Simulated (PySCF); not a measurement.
# C5H7ClO: full NMR table

```yaml
Formula: C5H7ClO
SMILES: CC(C)(Cl)C=C=O
Point_group_of_the_computed_structure: C1
Degrees_of_unsaturation: 2
Carbon_signals: 4
Proton_signals: 2
```

Bonds (- single, = double, # triple, : aromatic): C1-C2 1.521 Å, C2-C3 1.520 Å, C2-Cl4 1.835 Å, C2-C5 1.497 Å, C5=C6 1.296 Å, C6=O7 1.161 Å. C1 carries H8, H9, H10; C3 carries H11, H12, H13; C5 carries H14.

[PySCF 2.14.0 with density-fitted response routines: structure optimised with GFN2-xTB; PBE0/pcSseg-1 with gauge-including orbitals; one conformer; rapidly exchanging positions averaged; in vacuum; non-relativistic]

Shifts are taken against calculated references (same method and geometry level): TMS for 1H (31.72 ppm), 13C (186.93 ppm); 17O (336.08 ppm) vs H2O.

```tsv
carbon	δC, type	δH (multiplicity)	HMBC from (2–3 bonds)	span of the C tensor (ppm)
C1/C3	37.1, CH3	1.81 (s)	H14, H8/H9/H10/H11/H12/H13	55
C2	73.8, C	–	H14, H8/H9/H10/H11/H12/H13	81
C5	37.2, CH	3.61 (s)	H8/H9/H10/H11/H12/H13	65
C6	204.1, C	–	H14	190
```

Other nuclei:
```tsv
atoms	nucleus	environment	δ (ppm)	σ (ppm)
O7	17O	carbonyl oxygen	405.5	-69.4
```

1. Carbon types of the structure: 2 × C, 1 × CH, 2 × CH3, which accounts for all hydrogens.
2. δC 204.1: central carbon of a ketene.
3. δC 73.8: allylic fully substituted sp3 carbon bonded to Cl; the inductive effect lowers its shielding.
4. δC 37.2: terminal carbon of a ketene.
5. δC 37.1: methyl carbon; saturated and bonded to C and H only.
6. δH 3.61: hydrogen on a terminal carbon of a ketene.

Carbons that carry Cl, above all several Cl atoms, come out too deshielded, partly because spin–orbit coupling is missing. Shifts are as computed. Against solution values, carbons near 30 ppm lie about +3 ppm off and those near 130 ppm about +5 ppm; carbons on Cl a further +6 ppm. Of 1211 compounds with measured shifts, 218 miss one by over three times the rms of a fit or turn the order of signals round; such compounds aren't used in these exercises. Unscaled 17O shifts of doubly bonded oxygen tend to come out too high, by tens of ppm or more. Experimental scales use liquid or dissolved standards, which lie at an offset from isolated H2O (liquid H2O: subtract about 36 ppm). Multiplicities follow the n + 1 count of equivalent neighbours, as no J values were calculated; m marks all less simple cases, F and P coupling included.

Time and hardware: the PBE0/pcSseg-1 NMR shielding run behind this (14 atoms in its input) needed 18 s on one thread of Arm Neoverse V1, with a peak memory of 0.73 GiB. The host was shared with other jobs.
